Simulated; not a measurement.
A set of 12 reactions (ligand exchange), with CCSD(T)/CBS values in kJ/mol:

```tsv
reaction	ΔE
`C[SiH](O)F` + `O[SiH](O)S` → `O[SiH](O)S[SiH](O)F` + CH₄	-79.6
`[SiH3]N1BC1` + `BN[SiH2]C` → `BN([SiH3])[SiH2]C` + `B1CN1`	28.2
`O[SiH2][SiH](O)[SiH3]` + `[OH][Al]([OH])[SH]` → `[OH][Al]([SH])[O][SiH3]` + `O[SiH2][SiH2]O`	-110.1
`Cl[Si](Cl)(Cl)Br` + HBr → `Cl[Si](Cl)(Br)Br` + HCl	3.4
`[GeH3][O][GeH3]` + `N=C=S` → `S=C=[N][GeH3]` + `[OH][GeH3]`	-19.3
`N[SiH2][SbH][OH]` + `[AlH2][SH]` → `N[SiH2][S][AlH2]` + `[OH][SbH2]`	-47.4
`O[SiH2][NH][ZnH]` + HI → `O[SiH2]I` + `[NH2][ZnH]`	-3.4
`O[SiH](Cl)O[Si](O)(F)F` + CH₃OH → `CO[SiH](O)Cl` + `O[Si](O)(F)F`	18.0
`[F][ZnH]` + `BNC` → `B[N](C)[ZnH]` + H–F	66.7
`C[CH](C)[AlH][SH]` + `NC[SiH3]` → `[SiH3]C[NH][AlH][SH]` + `CCC`	-112.3
`[CH3][Al]([CH3])[OH]` + `[GaH2][SeH]` → `[CH3][Al]([OH])[Se][GaH2]` + CH₄	-169.1
`[SiH3][O][Sn][Cl]` + `[OH][Ga]([OH])[Br]` → `[OH][Ga]([Br])[O][SiH3]` + `[OH][Sn][Cl]`	13.7
```

Gas-phase electronic energies from the program, PBE0-D4/def2-TZVP geometries. CCSD(T)/CBS adds triple-zeta CCSD(T) − MP2 to the extrapolated MP2 energy (def2 sets, frozen cores). This one scheme is used for every species. DFT in def2-TZVPP. B3LYP here is the variant with VWN-RPA as its local correlation; programs differ in this. def2 core potentials past Kr. For Br, Ga, Ge, I, Sb, Se, Sn outer-core shells are correlated without core-valence functions, which leaves a few kJ/mol of doubt a bond. Scalar relativity is left out up to krypton. One conformer a species, not always the lowest. Close contacts that the SMILES don't draw, and that count in the energies: Ga···O 2.10 Å in `[CH3][Al]([OH])[Se][GaH2]`.

**Question.** Give the mean, mean absolute and largest difference (level minus CCSD(T)/CBS, kJ/mol) for: r2SCAN-D4, PBE0-D4, ωB97M-V, B2PLYP, PBE, PBE0, B3LYP, HF/def2-TZVPP, MP2/def2-TZVPP, SCS-MP2/def2-TZVPP, MP2/def2-QZVPP, SCS-MP2/def2-QZVPP, HF/CBS(def2), MP2/CBS(def2). (Best estimate.)

**Answer.** The program gave:
```csv
level,mean,mean absolute,largest
r2SCAN-D4,0.9,3.3,6.7
PBE0-D4,1.3,3.2,17.8
ωB97M-V,1.2,2.6,6.3
B2PLYP,1.4,4.1,9.7
PBE,4.6,7.9,26.1
PBE0,2.4,4.7,15.8
B3LYP,4.3,7.0,22.0
HF/def2-TZVPP,1.1,11.1,-33.6
MP2/def2-TZVPP,-3.5,3.8,-11.3
SCS-MP2/def2-TZVPP,-1.8,3.7,-14.0
MP2/def2-QZVPP,-3.4,3.7,-7.6
SCS-MP2/def2-QZVPP,-1.7,2.8,-13.8
HF/CBS(def2),1.5,12.2,-36.6
MP2/CBS(def2),-3.6,3.9,-9.1
```

The largest T1 diagnostic in the set is 0.019, for `N=C=S` (customary mark 0.02).

CCSD(T)/CBS is a level of theory with its own doubt, and the functionals carry their triple-zeta basis error, so these figures describe this set and don't rank the functionals.

Wall times of runs on species here (2 to 15 atoms): PBE0-D4/def2-TZVPP single point (47 runs), 0.15 to 14 s each on 2 to 4 threads, plus one NVIDIA H100 GPU for 3 of the runs; wB97M-V/def2-TZVPP single point (47 runs), 0.55 to 30 s each on 2 to 4 threads, plus one NVIDIA H100 GPU for 3 of the runs; MP2/def2-QZVPP single point (29 runs), 3.5 to 44 s each on 2 to 4 threads, plus one NVIDIA H100 GPU for 6 of the runs; PBE0-D4/def2-TZVP vibrational analysis (39 runs), 1.2 s to 4.7 min each on 2 to 4 threads, plus one NVIDIA H100 GPU for 4 of the runs. They ran on various AMD EPYC, Arm Neoverse and Intel Xeon processors (where recorded). Some hosts and some GPUs were shared, and the program was a development build.
